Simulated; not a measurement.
InCl2(vinyl) (C₂H₃Cl₂In): single points at one geometry.

```yaml
crystal:
  periodic: [false, false, false]
  atoms:
    - {symbol: In, position_ang: [0.910569, 1.091623, -0.383067]}
    - {symbol: Cl, position_ang: [2.826322, 1.745004, -1.566598]}
    - {symbol: Cl, position_ang: [-0.133857, 2.862449, 0.763266]}
    - {symbol: C, position_ang: [0.041882, -0.842454, -0.229201]}
    - {symbol: C, position_ang: [-1.063271, -1.004735, 0.510100]}
    - {symbol: H, position_ang: [0.501924, -1.689273, -0.752202]}
    - {symbol: H, position_ang: [-1.542168, -0.174393, 1.043324]}
    - {symbol: H, position_ang: [-1.541412, -1.988230, 0.614378]}
basis:
  gaussian: {orbitals: def2-TZVPD, initial_orbitals: start.molden}
hamiltonian: {xc: pbe, dispersion: d4}
scf: {omitted_lower_state_checks: [starts]}
output: {orbitals: {seedname: orbitals}}
```

The file start.molden holds the orbitals of an earlier run on this structure, at another level or in another basis.

```sh
$ dft run in.yaml --threads 2 --pin off --events-out ev --progress --plain --max-ram 20480MiB --backend cpu
```

Output, abridged:

```
Functional definition: PBE
1492 factors; their error is unknown
mean field evaluation 1: about -32332.5693 eV, gradient 1.5e1 eV
mean field evaluation 2: about -32332.7484 eV, gradient 2.7e-1 eV
mean field evaluation 4: about -32332.7209 eV, gradient 9.7e-4 eV
mean field -32332.72094555 eV, -1188.2055788435 hartree, gradient 1.7e-5 eV, S^2 0.000000; 0 other end points of the search recorded, 0 dependent functions left out
reference -32332.72101757 eV, -1188.2055814903 hartree; 35, 35 occupied and 214, 214 virtual orbitals, 1492 factors
Total energy: -32332.92806273 eV, -1188.2131902594 hartree
Checks for a lower state left out: starts
```

Run time 3.9 s (2 threads of AMD EPYC 7R13 on a shared host).

First input, but with `gaussian: {orbitals: def2-TZVP, initial_orbitals: start.molden}`, `hamiltonian: {xc: {name: wB97X-V}}` (abridged; 9 s):

```
Functional definition: wB97X-V
mean field -32340.86739108 eV, -1188.5049551948 hartree, gradient 1.5e-5 eV, S^2 0.000000
Total energy: -32340.86738847 eV, -1188.5049550991 hartree
Checks for a lower state left out: starts
```

The first input with `hamiltonian: {xc: pbe0, dispersion: d4}` (abridged; 5.5 s):

```
Functional definition: PBE0
mean field -32334.92140576 eV, -1188.2864442647 hartree, gradient 1.7e-5 eV, S^2 0.000000
Total energy: -32335.10107618 eV, -1188.2930470308 hartree
Checks for a lower state left out: starts
```

The first input with `gaussian: {orbitals: def2-TZVP, initial_orbitals: start.molden}`, `hamiltonian: {xc: pbe}`, `correlation: {method: rpa}` and without the key `output` (abridged; 6 s):

```
Functional definition: PBE
mean field -32332.67593580 eV, -1188.2039247659 hartree, gradient 2.6e-6 eV, S^2 0.000000
16 core orbitals not correlated: weight in the atoms' cores, before any rotation towards them, 1.000 or more for the frozen orbitals, at most 0.000 for the correlated occupied ones
Total energy: -32307.40076265 eV, -1187.2750792848 hartree
Checks for a lower state left out: starts
```

As the first input, with `gaussian: {orbitals: def2-SVP, initial_orbitals: start.molden}` (abridged; 1.2 s):

```
Functional definition: PBE
mean field -32321.32925373 eV, -1187.7869418909 hartree, gradient 7.3e-5 eV, S^2 0.000000
Total energy: -32321.53634416 eV, -1187.7945523237 hartree
Checks for a lower state left out: starts
```

First input, but with `gaussian: {orbitals: def2-TZVP, initial_orbitals: start.molden}`, `correlation: {method: mp2}` and without the key `hamiltonian` (abridged; 3.6 s):

```
Functional definition: HF
mean field -32268.20323078 eV, -1185.8345965573 hartree, gradient 3.1e-6 eV, S^2 0.000000
16 core orbitals not correlated: weight in the atoms' cores, before any rotation towards them, 1.000 or more for the frozen orbitals, at most 0.000 for the correlated occupied ones
second order -26.04032986 eV of doubles, -0.00000000 eV of singles
Total energy: -32294.24356064 eV, -1186.7915610290 hartree
Checks for a lower state left out: starts
```

First input, but with `gaussian: {orbitals: def2-TZVPP, initial_orbitals: start.molden}`, `correlation: {method: ccsd_t}` and without the key `hamiltonian` (abridged; 4.4 s, on the card):

```
Functional definition: HF
mean field -32268.23173306 eV, -1185.8356439968 hartree, gradient 2.8e-6 eV, S^2 0.000000
16 core orbitals not correlated: weight in the atoms' cores, before any rotation towards them, 1.000 or more for the frozen orbitals, at most 0.000 for the correlated occupied ones
second order -26.44330850 eV of doubles, -0.00000000 eV of singles
cycle   1  -26.80430299 eV  change   -3.6e-1 eV  update   1.1e-1
cycle   2  -27.43186234 eV  change   -6.3e-1 eV  update   3.3e-2
cycle   3  -27.56096851 eV  change   -1.3e-1 eV  update   1.9e-2
cycle   4  -27.54753252 eV  change    1.3e-2 eV  update   5.2e-3
cycle   5  -27.54581681 eV  change    1.7e-3 eV  update   2.3e-3
cycle   6  -27.54665293 eV  change   -8.4e-4 eV  update   6.4e-4
cycle   7  -27.54653378 eV  change    1.2e-4 eV  update   2.5e-4
cycle   8  -27.54653139 eV  change    2.4e-6 eV  update   9.3e-5
cycle   9  -27.54656924 eV  change   -3.8e-5 eV  update   3.6e-5
perturbative correction -1.17294131 eV, -0.0431047980 hartree
Total energy: -32296.95124360 eV, -1186.8910665425 hartree
Checks for a lower state left out: starts
```

Geometry: r2SCAN-D4/def2-SVP.

In the def2 sets In takes a core potential; there is no spin–orbit coupling. Correlated methods freeze 16 core orbitals; core or outer-core shells of In are correlated, in sets that lack core-valence functions.
